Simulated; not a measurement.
All-electron atom: Cm13+ in [Hg] 5f1 6p2. Method: scalar-relativistic Kohn-Sham, exchange-only LDA, spin-polarised, spherical densities, point nucleus; open shells are filled with parallel spins first (spin-orbit coupling, left out, can overturn this in heavy ions); computed with a radial shooting solver on a logarithmic mesh with Libxc functionals.

Normalised radial functions P(r) = r R(r), r in bohr:

r,5p down,5f down,6p up
0.0006021,0.0030,0.0000,0.0016
0.0007966,0.0047,0.0000,0.0025
0.001063,0.0074,0.0000,0.0039
0.001417,0.0116,0.0000,0.0062
0.001875,0.0180,0.0000,0.0096
0.002501,0.0281,0.0000,0.0150
0.003309,0.0433,0.0000,0.0230
0.004413,0.0667,0.0000,0.0355
0.005839,0.1003,0.0000,0.0533
0.007788,0.1492,0.0001,0.0793
0.01039,0.2152,0.0003,0.1143
0.01374,0.2937,0.0007,0.1560
0.01833,0.3779,0.0019,0.2006
0.02426,0.4362,0.0049,0.2312
0.03235,0.4235,0.0125,0.2239
0.04315,0.2781,0.0306,0.1458
0.05709,-0.0157,0.0686,-0.0110
0.07614,-0.3938,0.1444,-0.2112
0.1007,-0.6085,0.2680,-0.3210
0.1344,-0.3898,0.4403,-0.1957
0.1792,0.2758,0.5994,0.1633
0.2371,0.8316,0.6228,0.4381
0.3163,0.6020,0.3831,0.2554
0.4185,-0.4043,-0.1200,-0.3143
0.5582,-1.3370,-0.7315,-0.6453
0.7385,-1.3794,-1.1165,-0.1997
0.985,-0.7723,-1.0903,0.6804
1.314,-0.2376,-0.7198,1.0831
1.738,-0.0388,-0.3150,0.7500
2.318,-0.0025,-0.0772,0.2491
3.068,-0.0001,-0.0096,0.0380
4.091,0.0000,-0.0004,0.0020

5p down: eigenvalue -466.85 eV, 3 radial nodes at r = 0.0564, 0.161, 0.379 bohr, <r> = 0.680 bohr, 90 % of the charge inside 0.963 bohr. 5f down (empty): eigenvalue -209.85 eV, 1 radial node at r = 0.395 bohr, <r> = 0.937 bohr, 90 % of the charge inside 1.38 bohr. 6p up: eigenvalue -207.93 eV, 4 radial nodes at r = 0.0562, 0.159, 0.362, 0.790 bohr, <r> = 1.34 bohr, 90 % of the charge inside 1.85 bohr.

The run behind this took 0.45 s (wall time) on one thread (processor not recorded).
